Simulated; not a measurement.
Reaction (formal exchange of groups at the Al–C bond): `[OH][AlH][CH2][SeH]` + `C#N` → `N#[C][AlH][OH]` + `C[SeH]`

Calculated with an electronic-structure code (gas phase, PBE0-D4/def2-TZVP geometries, no zero-point term in ΔE). CBS: MP2 limit from def2 TZ/QZ plus the TZ coupled-cluster correction, frozen cores. This one scheme is used for every species. Functionals use def2-TZVPP. B3LYP here is the variant with VWN-RPA as its local correlation; programs differ in this. For Se outer-core shells are correlated without core-valence functions, which leaves a few kJ/mol of doubt a bond. Scalar relativity is left out up to krypton. One conformer a species, not always the lowest. Close contacts that the SMILES don't draw, and that count in the energies: Se···Al 2.72 Å in `[OH][AlH][CH2][SeH]`.

```json
{"level": "B3LYP-D4", "ΔE (kcal/mol)": "-14.4"}
{"level": "r2SCAN", "ΔE (kcal/mol)": "-12.8"}
```

(1) What does CCSD(T)/CBS give? (Best estimate.)

Largest T1 diagnostic among the species: 0.014.

Results:

(1) The program gave: -13.2 kcal/mol. The listed levels differ from it by -1.2, 0.4 kcal/mol.

From PBE to PBE0 (25 % exact exchange), in def2-TZVPP and without D4, ΔE moves by −0.9 kcal/mol. The D4 term adds +1.7 kcal/mol with B3LYP and +0.9 kcal/mol with PBE0; it sums over pairs of atoms, weighted by their polarisabilities, and B3LYP, whose exchange is more repulsive, gets the larger term.

CCSD(T)/CBS has its own doubt, a few kJ/mol and more with outer-core shells, so smaller differences from it don't rank the levels.

Wall-clock times of runs on species here (3 to 9 atoms): PBE0-D4/def2-TZVPP single point (4 runs), 0.3 to 3.7 s each; B3LYP-D4/def2-TZVPP single point (4 runs), 0.35 to 4.7 s each; CCSD(T)/def2-TZVPP single point (4 runs), 0.6 s to 2.3 min each; PBE0-D4/def2-TZVP vibrational analysis (4 runs), 3.6 s to 2.2 min each. They ran on 2 to 4 threads of Arm Neoverse V1 or Intel Xeon at 2.5 GHz (where recorded). Some hosts were shared with other jobs. The program was a development build.
